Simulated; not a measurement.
## Abstraction of Br: GeH2(CH3)Br + CHI2 → GeH2(CH3) + CHBrI2

Gas-phase species: GeH2(CH3)Br, singlet; CHI2 `I[CH]I`, doublet; GeH2(CH3), doublet; CHBrI2 (bromodiiodomethane) `BrC(I)I`, singlet. A radical takes Br: the energy is the difference in strength between the Ge–Br bond broken and the C–Br bond made.

Shapes, held fixed at every level: PBE0-D4/def2-TZVP. Programs: an electronic-structure code. The zero-point and thermal change to 298 K, harmonic and unscaled (PBE0-D4/def2-TZVP), is +1.0 kJ/mol.

| level | kind | ΔH(298 K) (kJ/mol) | less CCSD(T)/def2-TZVPP | core time (sum over the molecules) |
| --- | --- | --- | --- | --- |
| MP2/def2-TZVPP | perturbation theory | +97.3 | -21.2 | – |
| PBE-D4/def2-TZVPP | GGA | +110.3 | -8.2 | 41 s |
| r2SCAN-D4/def2-TZVPP | meta-GGA | +128.3 | +9.8 | 86 s |
| B3LYP-D4/def2-TZVPP | global hybrid | +119.2 | +0.7 | 69 s |
| PBE0-D4/def2-TZVPP | global hybrid | +120.3 | +1.8 | 50 s |
| r2SCAN0-D4/def2-TZVPP | global hybrid | +133.7 | +15.2 | 1.7 min |
| CCSD(T)/def2-TZVPP | coupled cluster or CI | +118.5 | 0.0 | – |

The highest level, CCSD(T)/def2-TZVPP, gives ΔH(298 K) = +118.5 kJ/mol; the levels span +97.3 to +133.7. The column of differences is taken from that level and isn't an error. No measured value is set beside it here. Spin contamination: CHI2 (⟨S²⟩ up to 0.78). Open shells run unrestricted. For atoms past krypton def2 sets carry core potentials with scalar relativity. Relativity is left out for Br, Ge. Outer-core shells of Br, Ge, I are correlated, in sets that cover them unevenly. Core time is wall time times threads, on shared x86 and Arm servers, and rough.

Cost: 28 timed runs behind this (inputs of 4 to 8 atoms) needed 1.7 s to 4.8 min of wall time each (median 5.5 s), on 2 to 4 threads of Arm Neoverse V2 (where recorded). Of these: PBE-D4/def2-TZVPP single point (4 runs), 1.7 to 3.8 s each; CCSD(T)/def2-TZVPP single point (4 runs), 68 s to 4.8 min each. The times give a sense of scale, and aren't a controlled comparison. Some hosts were shared with other jobs. The program was a development build.
